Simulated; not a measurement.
Born–Oppenheimer molecular dynamics of C2H7AlFN (12 atoms, charge 0, multiplicity 1). It goes on from the last frame of an earlier run, with new velocities.

Level of theory: RKS PBE-D4/6-31G.

| Item | Value |
| --- | --- |
| ensemble | NVE (velocity Verlet) |
| time step | 0.5 fs |
| steps asked | 130 |
| starting velocities drawn for | 500 K |
| seed | 298052 |

First frame:

```xyz
12
Properties=species:S:1:pos:R:3
C -1.116 0.655 0.410
C 0.221 0.092 0.249
N 1.057 0.024 1.274
F -0.766 0.304 -2.285
Al 0.517 -0.666 -1.694
H -1.058 1.322 1.347
H -1.827 -0.055 0.578
H -1.345 1.271 -0.566
H 1.954 -0.362 0.956
H 0.882 0.388 2.227
H 0.035 -2.172 -1.515
H 1.950 -0.291 -2.293
```

(1) What does the run give?

(2) What happens to the structure?

(3) How do temperature and energy run in time?

Answers

(1) The run went to its last step.

| Item | Value |
| --- | --- |
| steps done | 130 |
| time covered | 65 fs |
| mean temperature over the second half | 534 K |
| spread of the potential energy over the second half | 9.5 meV per atom |
| mean potential energy of the second half above the start | -3.7 meV per atom |

The conserved energy stayed within 0.32 meV per atom of its start (net change -0.15 meV per atom), so the integration is sound. A run of 0.065 ps of so small a system gives no equilibrium averages. Limits of this set-up: no polarisation functions.

(2) The same pairs are bonded in the first frame and the last. Pairs count as bonded within 1.25 times the sum of covalent radii (0.12 Å more for H–H). The details hang on the random start.

(3) 
| time (fs) | T (K) | potential energy less start (eV) | conserved less start (meV/atom) |
| --- | --- | --- | --- |
| 0 | 500 | 0.000 | 0.00 |
| 5 | 593 | -0.122 | -0.16 |
| 10 | 440 | 0.078 | 0.03 |
| 15 | 516 | -0.022 | -0.07 |
| 20 | 609 | -0.144 | -0.25 |
| 25 | 586 | -0.113 | -0.11 |
| 30 | 499 | 0.001 | -0.08 |
| 35 | 643 | -0.187 | -0.14 |
| 40 | 446 | 0.072 | 0.20 |
| 45 | 360 | 0.184 | 0.24 |
| 50 | 441 | 0.078 | 0.17 |
| 55 | 561 | -0.078 | 0.07 |
| 60 | 490 | 0.012 | -0.06 |
| 65 | 597 | -0.127 | -0.15 |

Time of the run: 9.5 min on 1 thread of Intel(R) Xeon(R) Platinum 8259CL CPU @ 2.50GHz (Skylake/Cascade Lake), with other jobs on the host, peak memory 0.14 GiB.
